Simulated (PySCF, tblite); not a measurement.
Isomers of C5H7O3 (doublet state). Method: GFN2-xTB as coded in tblite; computed harmonic values from a numerical Hessian at the method's own geometry, unscaled. This tight-binding method is rough: wavenumbers can miss measured ones by several per cent, in bad cases by 10 to 20. One conformer each. Open shells enter through the occupations alone, without spin polarisation, and single modes of such species can be off by tens of per cent.

Electronic energies: B3LYP/pcH-1 single points on the GFN2-xTB geometries (PySCF, gas phase).

| SMILES | electronic energy, lowest = 0 (kcal/mol) |
| --- | --- |
| [CH2]C[C@H]1COC(=O)O1 | 13.2 |
| O=COC[C@@H]1[CH]CO1 | 47.5 |
| CC[C@H]1[CH]OC(=O)O1 | 6.7 |
| C[CH][C@H]1COC(=O)O1 | 9.4 |
| CO[C@H]1[CH]OC=CO1 | 51.5 |
| COC1=CO[CH]CO1 | 54.7 |
| C[C](C=O)OC(C)=O | 0.0 |
| CC[C]1COC(=O)O1 | 5.2 |

Problem. How do GFN2-xTB zero-point energies change the relative energies?

Solution. 
```tsv
SMILES	ZPE (kcal/mol)	of it from modes above 1550 cm⁻¹	electronic (kcal/mol)	with ZPE, lowest = 0 (kcal/mol)	lowest mode (cm⁻¹)	rings
C[C](C=O)OC(C)=O	69.0	34.9	0.0	0.0	20i	0
CC[C]1COC(=O)O1	71.6	32.4	5.2	7.8	46	1
CC[C@H]1[CH]OC(=O)O1	71.5	32.9	6.7	9.1	75	1
C[CH][C@H]1COC(=O)O1	70.7	32.5	9.4	11.1	36	1
[CH2]C[C@H]1COC(=O)O1	70.7	32.8	13.2	14.8	56	1
O=COC[C@@H]1[CH]CO1	69.7	31.8	47.5	48.2	48	1
CO[C@H]1[CH]OC=CO1	70.5	32.6	51.5	52.9	80	1
COC1=CO[CH]CO1	70.3	32.4	54.7	55.9	65	1
```

The zero-point energies span 2.6 kcal/mol, from `C[C](C=O)OC(C)=O` to `CC[C]1COC(=O)O1`. Slightly imaginary modes are left out of the zero-point energy: `C[C](C=O)OC(C)=O` 19.5i cm⁻¹. The order is unchanged.

Problem. And how do the electronic energies of GFN2-xTB itself compare?

Solution. `C[C](C=O)OC(C)=O` 19.5; `CC[C]1COC(=O)O1` 0.0; `CC[C@H]1[CH]OC(=O)O1` 2.8; `C[CH][C@H]1COC(=O)O1` 9.1; `[CH2]C[C@H]1COC(=O)O1` 15.7; `O=COC[C@@H]1[CH]CO1` 54.2; `CO[C@H]1[CH]OC=CO1` 39.5; `COC1=CO[CH]CO1` 38.2 kcal/mol, lowest = 0. Against the energies above, taken from the same isomer `C[C](C=O)OC(C)=O`, the largest difference is 36.0 kcal/mol.

Problem. What do entropy and thermal enthalpy add at 298.15 K and 1 bar (rigid rotor, harmonic oscillator, one conformer each)?

Solution. 
```csv
SMILES,point group,symmetry number,S (cal/(mol K)),H − H(0) (kcal/mol),ZPE + H − H(0) − TS (kcal/mol)
CC[C]1COC(=O)O1,C1,1,90.2,5.57,50.3
CC[C@H]1[CH]OC(=O)O1,C1,1,88.3,5.51,50.7
C[CH][C@H]1COC(=O)O1,C1,1,93.9,5.81,48.5
[CH2]C[C@H]1COC(=O)O1,C1,1,90.8,5.69,49.3
O=COC[C@@H]1[CH]CO1,C1,1,90.8,5.69,48.4
CO[C@H]1[CH]OC=CO1,C1,1,88.1,5.54,49.7
COC1=CO[CH]CO1,C1,1,89.5,5.74,49.3
```

S holds R ln(2S + 1) for the spin.

Not tabulated: `C[C](C=O)OC(C)=O` (lowest mode only 20i cm⁻¹).

Wall times with 15 atoms in the input: PySCF (8 runs), 49 to 86 s each. They ran on one thread of various AMD EPYC and Arm Neoverse processors. The times give a sense of scale. The hosts were shared with other jobs, which can slow a run.
